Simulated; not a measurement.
Excited configurations of Am3+: one electron is placed in a higher orbital outside [Rn] 5f5. The ground configuration is [Rn] 5f6. All-electron calculation, non-relativistic Kohn-Sham, LDA (Slater exchange, Perdew-Wang correlation), spin-unpolarised, spherical densities, point nucleus; relativity is left out, which matters for an element this heavy. Program: a radial shooting solver on a logarithmic mesh with Libxc functionals. Excitation = E - E(ground); binding = E(ion) - E, where the ion is the core of charge +4; n* = 4/sqrt(2 binding) in atomic units, and the quantum defect is n - n*.

\begin{tabular}{lrrrrrr}
outer orbital & excitation (eV) & binding (eV) & n* & quantum defect & eigenvalue (eV) & <r> (bohr) \\ \hline
6d & 13.875 & 30.663 & 2.664 & 3.336 & -25.847 & 2.287 \\
6f & 30.305 & 14.233 & 3.911 & 2.089 & -11.896 & 4.235 \\
7s & 19.172 & 25.366 & 2.930 & 4.070 & -22.355 & 3.384 \\
7p & 23.433 & 21.105 & 3.212 & 3.788 & -18.531 & 3.822 \\
7d & 29.620 & 14.917 & 3.820 & 3.180 & -13.057 & 4.969 \\
7f & 35.290 & 9.248 & 4.852 & 2.148 & -8.043 & 7.538 \\
\end{tabular}

The Delta-SCF ionisation energy is 44.538 eV (NIST Atomic Spectra Database: 36.8 eV, semi-empirical). Self-interaction in the functional shifts the binding energies and quantum defects, so they are the method's values and not measured ones. Relativity is left out here, which matters for elements this heavy. Spin polarisation and multiplet splitting are left out, so open shells lie too high by an amount that depends on their filling.

Beside tabulated values, note that spin-unpolarised runs miss the spin-polarisation part of the exchange energy of open shells.

Timing: 8 timed runs behind this took 0.14 to 0.17 s of wall time each (median 0.15 s), on one thread (processor not recorded).
